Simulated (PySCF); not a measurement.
Several orderings of computed values.

Each SMILES stands for a single optimised conformer of the isolated species, non-relativistic unless stated; the electronic structure was computed with PySCF and density fitting.

The conformers computed, where there is a choice (atom-mapped SMILES and torsion angles):
- `[CH3:1][SiH:2]([CH3:3])[P:4]([SiH3:5])[SiH2:6][F:7]`: C1–Si2–P4–Si5 67°, Si2–P4–Si6–F7 66°
- `[CH3:1][CH2:2][O:3][CH2:4][C@@:5]([CH3:6])([Cl:7])[CH2:8][F:9]`: C1–C2–O3–C4 -70°, C2–O3–C4–C5 -173°, O3–C4–C5–C6 60°, C4–C5–C8–F9 -54°
- `[CH3:1][CH2:2][O:3]/[C:4]([O:5][CH3:6])=[C:7](/[CH3:8])[CH2:9][F:10]`: C1–C2–O3–C4 -80°, C2–O3–C4–O5 -65°, O3–C4–O5–C6 -48°, C4–C7–C9–F10 -107°
- `[F:1][Si@:2]([SiH3:3])([PH2:4])[CH2:5][CH2:6][SiH3:7]`: F1–Si2–C5–C6 -63°, Si2–C5–C6–Si7 178°, H–P4–Si2–F1 175°, H–P4–Si2–F1 82°
- `[CH3:1][Si@@H:2]([PH2:3])[C@H:4]([SiH3:5])[SiH2:6][F:7]`: C1–Si2–C4–Si5 -170°, Si2–C4–Si6–F7 -54°, H–P3–Si2–C1 -55°, H–P3–Si2–C1 -148°
- `[CH3:1][O:2][C@@:3]([CH3:4])([CH2:5][Cl:6])[C@@H:7]([CH3:8])[F:9]`: C1–O2–C3–C4 51°, O2–C3–C5–Cl6 174°, O2–C3–C7–C8 -47°
- `[F:1][CH2:2][Si@@H:3]([PH2:4])[SiH2:5][CH2:6][SiH3:7]`: F1–C2–Si3–P4 -94°, C2–Si3–Si5–C6 56°, Si3–Si5–C6–Si7 -177°, H–P4–Si3–C2 171°, H–P4–Si3–C2 78°
- `[CH3:1][CH2:2][O:3]/[C:4]([O:5][CH3:6])=[C:7](\[CH3:8])[CH2:9][F:10]`: C1–C2–O3–C4 172°, C2–O3–C4–O5 -58°, O3–C4–O5–C6 -56°, C4–C7–C9–F10 -118°
- `[CH2:1]=[C:2]([CH2:3][NH:4])[S@:5](=[O:6])[CH2:7][CH3:8]`: C1–C2–C3–N4 -178°, C1–C2–S5–O6 13°, C2–S5–C7–C8 159°, H–N4–C3–C2 116°

(1) Rank by HOMO energy, highest first (PBE0/pcSseg-1 at GFN2-xTB geometries).
A. `F[Si@]([SiH3])(P)CC[SiH3]`
B. `[SiH](C)(C)P([SiH3])[SiH2]F`
C. `CCO/C(OC)=C(/C)CF`
D. `CCOC[C@@](C)(Cl)CF`
E. `C[Si@@H](P)[C@H]([SiH3])[SiH2]F`

(2) Rank by dipole moment, lowest first (PBE0/pcSseg-1 at GFN2-xTB geometries).
A. `CCO/C(OC)=C(\C)CF`
B. `C[Si@@H](P)[C@H]([SiH3])[SiH2]F`
C. `CO[C@@](C)(CCl)[C@@H](C)F`
D. `P[Si@H](CF)[SiH2]C[SiH3]`
E. `C(C[SiH3])[Si@@]([SiH3])(P)F`

(3) Give the two extremes of that set in atomic units.

(4) Rank by smallest rotational constant, highest first (GFN2-xTB).
A. `C[Si@@H](P)[C@H]([SiH3])[SiH2]F`
B. `[Si@H](P)([SiH2]C[SiH3])CF`
C. `[SiH3]P([SiH](C)C)[SiH2]F`
D. `CCOC[C@@](C)(Cl)CF`
E. `CO[C@@](C)(CCl)[C@@H](C)F`
F. `F[Si@]([SiH3])(P)CC[SiH3]`
G. `C=C(C[NH])[S@](=O)CC` [radical]

(5) By how much do the two ends of that ranking differ?

(6) Rank by HOMO–LUMO gap, highest first (PBE0/pcSseg-1 at GFN2-xTB geometries).
A. `C[SiH](C)P([SiH3])[SiH2]F`
B. `F[Si@](CC[SiH3])([SiH3])P`
C. `CCOC[C@@](C)(Cl)CF`
D. `CO[C@@](C)(CCl)[C@@H](C)F`
E. `C/C(CF)=C(/OCC)OC`

(7) By how much do the two ends of that ranking differ?

Answers

(1) C (-6.52 eV), B (-7.22 eV), E (-7.42 eV), A (-7.55 eV), D (-7.69 eV).

(2) B (0.87 D), C (1.19 D), D (1.41 D), E (1.93 D), A (3.25 D).

(3) `C[Si@@H](P)[C@H]([SiH3])[SiH2]F`: 0.34 au; `CCO/C(OC)=C(\C)CF`: 1.28 au.

(4) G (1.194 GHz), E (0.858 GHz), D (0.722 GHz), C (0.600 GHz), A (0.548 GHz), F (0.485 GHz), B (0.424 GHz).

(5) By 0.770 GHz, between `C=C(C[NH])[S@](=O)CC` [doublet state] and `FC[Si@@H](P)[SiH2]C[SiH3]`.

(6) D (8.61 eV), C (8.42 eV), E (7.12 eV), B (6.93 eV), A (6.60 eV).

(7) By 2.01 eV, between `CO[C@@](C)(CCl)[C@@H](C)F` and `C[SiH](C)P([SiH3])[SiH2]F`.

Cost: 9 timed runs behind this (inputs of 18 to 23 atoms) took 69 s to 2 min of wall time each (median 87 s), on one thread of Arm Neoverse N1 or Arm Neoverse V1. The hosts were shared with other jobs, which can slow a run.
